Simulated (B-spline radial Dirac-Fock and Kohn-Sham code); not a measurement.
Ds⁷³⁺: L3-M23M23 lines in intermediate coupling

System: Ds⁷³⁺ in the configuration [Kr] 4d1 (predicted ground configuration).

Input file task.json (cfg lists n, l and occupation; rrms is the nuclear radius in fm):

```json
{"items": [{
  "Z": 110,
  "q": 73,
  "cfg": [[1, 0, 2], [2, 0, 2], [2, 1, 6], [3, 0, 2], [3, 1, 6], [3, 2, 10], [4, 0, 2], [4, 1, 6], [4, 2, 1]],
  "A": 282,
  "rrms": 6.0522,
  "do": ["binding", "quiet", "double"]
}]}
```

Run with: `python xray_run.py task.json out`

Method: Dirac-Fock energy differences between relaxed states, corrected for Breit and QED terms. Computed with a radial finite-basis atomic code. The two-hole levels come from diagonalising the Coulomb interaction among the jj configurations; intensities are independent-particle Coulomb rates. Kinetic energies are from the vacuum level. The model has no electron correlation. Open outer shells are spectators and are not coupled to the holes.

```
kinetic energy (eV)  J  leading jj holes (weight)  leading LS term (weight)  intensity (%)
             2514.6  0                M2M2 (1.00)                ³P0 (0.66)            0.3
             4971.0  2                M2M3 (1.00)                ¹D2 (0.67)           35.4
             4985.7  1                M2M3 (1.00)                ³P1 (1.00)           15.2
             7389.4  0                M3M3 (1.00)                ¹S0 (0.66)           11.7
             7420.8  2                M3M3 (1.00)                ³P2 (0.67)           37.5
```

The strongest line, by its leading LS label ³P2, lies at 7420.8 eV. The mean weight of the leading component is 1.00 in jj and 0.73 in LS coupling, so jj labels describe these levels better.
